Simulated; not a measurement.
Reactions of C$_{2}$H$_{5}$BClF, SMILES `BC(C)(F)Cl`.

Isolated molecules relaxed with PBE0-D4/def2-TZVP; ΔE leaves out vibrations. CCSD(T)/CBS is the MP2 limit (def2-TZVPP, def2-QZVPP) plus CCSD(T) − MP2 in def2-TZVPP, frozen cores. This one scheme is used for every species. DFT in def2-TZVPP. Elements past krypton have def2 core potentials. For Br, Sn outer-core shells are correlated without core-valence functions, which leaves a few kJ/mol of doubt a bond. Scalar relativity is left out up to krypton. One conformer a species, not always the lowest. Close contacts that the SMILES don't draw, and that count in the energies: Cl···B 2.08 Å in `BC(C)(F)Cl`; Cl···B 2.13 Å in `BC(C)Cl`; O···B 1.81 Å in `BC(O)(F)Cl`; Cl···B 2.15 Å in `BC(F)Cl`.

```tsv
reaction	ωB97X-V (kJ/mol)	B2PLYP (kJ/mol)	CCSD(T)/CBS(def2) (kJ/mol)
`BC(C)(F)Cl` + SiH₄ → `BC(C)(F)[SiH3]` + HCl	-15	-10	-19
`BC(C)(F)Cl` + `Cl[SiH2][SnH3]` → `B[SiH](Cl)[SnH3]` + `CC(F)Cl`	34	29	22
`BC(C)(F)Cl` + H₂ → `BC(C)Cl` + H–F	-78	-84	-94
`BC(C)(F)Cl` + H₂O → `BC(O)(F)Cl` + CH₄	41	47	56
`BC(C)(F)Cl` + `O[SiH](O)Br` → `CO[SiH](O)Br` + `BC(F)Cl`	76	77	81
`BC(C)(F)Cl` + `C=C[SiH2]N` → `BN[SiH2]C=C` + `CC(F)Cl`	-131	-133	-131
`BC(C)(F)Cl` + CH₄ → `BC(C)(C)Cl` + H–F	-23	-23	-42
`BC(C)(F)Cl` + H₂ → `BC(C)F` + HCl	-49	-50	-48
`BC(C)(F)Cl` → `BCC(F)Cl`	9	13	11
```

Largest T1 diagnostic: 0.013, for `BC(C)(F)[SiH3]`.

Wall-clock times of runs on species here (2 to 13 atoms): CCSD(T)/def2-QZVPP single point (6 runs), 0.15 to 12 s each on 2 threads; PBE0-D4/def2-TZVP vibrational analysis (18 runs), 0.15 s to 5.3 min each on 2 to 4 threads. They ran on various AMD EPYC and Arm Neoverse processors (where recorded). Some hosts were shared with other jobs. The program was a development build.
